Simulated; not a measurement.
Reaction (redistribution): `C[O][Ge][S]C` + `[CH3][AlH][CH2]S` → `C[S][Ge][SH]` + `CO[CH2][AlH][CH3]`

Gas-phase electronic energies from the program, PBE0-D4/def2-TZVP geometries. CCSD(T)/CBS adds triple-zeta CCSD(T) − MP2 to the extrapolated MP2 energy (def2 sets, frozen cores). Functionals use def2-TZVPP. For Ge outer-core shells are correlated without core-valence functions, which leaves a few kJ/mol of doubt a bond. Scalar relativity is left out up to krypton. Each species was taken in one conformer, which may not be the lowest. Close contacts that the SMILES don't draw, and that count in the energies: S···Al 2.50 Å in `[CH3][AlH][CH2]S`.

(1) Is it downhill or uphill in electronic energy at CCSD(T)/CBS, and by how much? (An estimate is asked.)

(2) What do these levels give: PBE0-D4, ωB97X-V, MP2/def2-TZVPP, SCS-MP2/def2-TZVPP, MP2/def2-QZVPP, CCSD/CBS(def2)? (Best estimate.)

Largest T1 diagnostic among the species: 0.015.

## Answers

(1) The calculation gave: Uphill: ΔE = +51.6 kJ/mol.

(2) The program gave: PBE0-D4 45.5, ωB97X-V 51.0, MP2/def2-TZVPP 58.9, SCS-MP2/def2-TZVPP 56.3, MP2/def2-QZVPP 58.0, CCSD/CBS(def2) 49.0 kJ/mol.

In def2-TZVPP, CCSD(T) changes the Hartree–Fock value by +15.0 kJ/mol (the triples alone add +2.7 kJ/mol) and MP2 changes it by +20.5 kJ/mol.

Wall times of runs on species here (8 to 14 atoms): PBE0-D4/def2-TZVPP single point (4 runs), 2.9 to 5 s each; PBE0-D4/def2-TZVP vibrational analysis (3 runs), 2.6 to 3.9 min each. They ran on 2 to 4 threads of various AMD EPYC, Arm Neoverse and Intel Xeon processors (where recorded). Some hosts were shared, so the times are rough. The program was a development build.
